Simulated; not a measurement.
The strontium ion Sr2+, 36 electrons, occupied as [Ar] 3d10 4s1.5 4p6 5s0.5 (fractional occupations, a model configuration). Method: scalar-relativistic Kohn-Sham, SOGGA, spin-polarised, spherical densities, point nucleus; open shells are filled with parallel spins first (spin-orbit coupling, left out, can overturn this in heavy ions); computed with a radial shooting solver on a logarithmic mesh with Libxc functionals.

Normalised radial functions P(r) = r R(r), r in bohr:

```
   r/bohr * 3d up, o 3d down (the largest magnitude, 1.42, reaches the edge; | marks zero, & curves that meet)
 0.001531 &
 0.001768 &
 0.002041 &
 0.002358 &
 0.002723 &
 0.003119 &
 0.003603 &
 0.004161 &
 0.004805 &
 0.005549 &
 0.006409 &
 0.007401 &
 0.008548 &
 0.009872 &
   0.0114 &
  0.01306 &
  0.01508 &
  0.01742 &
  0.02012 &
  0.02324 &
  0.02683 |&
  0.03099 |&
  0.03579 |&
  0.04133 | &
  0.04774 |  &
  0.05513 |   &
  0.06316 |    &
  0.07294 |      &
  0.08424 |        &
  0.09729 |           &
   0.1124 |               &
   0.1298 |                    &
   0.1499 |                         &
   0.1731 |                               &
   0.1999 |                                     &
   0.2308 |                                           &
   0.2645 |                                                &
   0.3054 |                                                    &
   0.3527 |                                                      &
   0.4073 |                                                      &
   0.4704 |                                                   &
   0.5433 |                                               &
   0.6275 |                                        &
   0.7246 |                                 &
   0.8369 |                         &
   0.9665 |                  &
    1.116 |            &
    1.279 |       &
    1.477 |    &
    1.706 | &
     1.97 |&
    2.275 &
    2.627 &
    3.034 &
    3.504 &
    4.047 &
    4.674 &
    5.354 &
    6.184 &
    7.141 &
    8.248 &
    9.525 &
       11 &
```

3d up: eigenvalue -146.37 eV, 0 radial nodes, <r> = 0.498 bohr, 90 % of the charge inside 0.807 bohr. 3d down: eigenvalue -146.23 eV, 0 radial nodes, <r> = 0.498 bohr, 90 % of the charge inside 0.806 bohr.

Run time: the calculation behind this took 0.21 s on one thread (processor not recorded).
